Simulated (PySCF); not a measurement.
An unknown gives this computed stick spectrum. Theory: TDDFT PBE0/def2-SVPD, vertical, gas phase, core orbitals frozen in the response in PySCF 2.14.0, density-fitted response routines. Geometries: GFN2-xTB, one conformer each.

```json
{"state": "S1", "E (eV)": "5.94", "λ (nm)": "208.9", "f": "0.0011"}
{"state": "S2", "E (eV)": "7.81", "λ (nm)": "158.8", "f": "0.014"}
{"state": "S3", "E (eV)": "8.00", "λ (nm)": "154.9", "f": "0.123"}
{"state": "S4", "E (eV)": "8.50", "λ (nm)": "145.8", "f": "0.019"}
{"state": "S5", "E (eV)": "8.62", "λ (nm)": "143.9", "f": "0.0006"}
{"state": "S6", "E (eV)": "8.94", "λ (nm)": "138.7", "f": "0.0000"}
```

Triplets computed (Tamm–Dancoff): 5.36, 6.22 eV.

Question: Which structure fits?
A. `CO/C=C(/C)CCl`
B. `CC(=O)OCF`
C. `O=C([SiH3])/C=C\F`

Answer: B. Its S1, at 5.94 eV, is the highest among the candidates; the nearest of the others has S1 at 5.62 eV. S1 is HOMO→LUMO (99%). S1 has the pattern of n→π* at C=O. At the same level the other candidates give, for their lowest levels:
- `O=C([SiH3])/C=C\F`: 3.02 eV (f 0.001); 5.86 eV (f 0.249); 6.17 eV (f 0.001); 6.40 eV (f 0.008); 6.50 eV (f 0.000); T1 2.41 eV; HOMO -7.12, LUMO -2.13 eV
- `CO/C=C(/C)CCl`: 5.62 eV (f 0.234); 6.02 eV (f 0.097); 6.56 eV (f 0.038); 6.62 eV (f 0.001); 6.67 eV (f 0.003); T1 3.80 eV; HOMO -6.49, LUMO -0.13 eV

Conformer computed: `[CH3:1][C:2](=[O:3])[O:4][CH2:5][F:6]`: C1–C2–O4–C5 180°, C2–O4–C5–F6 180°.

Timing: 3 timed runs behind this (TDDFT PBE0/def2-SVPD; inputs of 11 to 16 atoms) needed 13 to 46 s of wall time each, on one thread of Arm Neoverse V2 or Intel Xeon at 2.5 GHz (where recorded). Some hosts were shared with other jobs, which can slow a run.
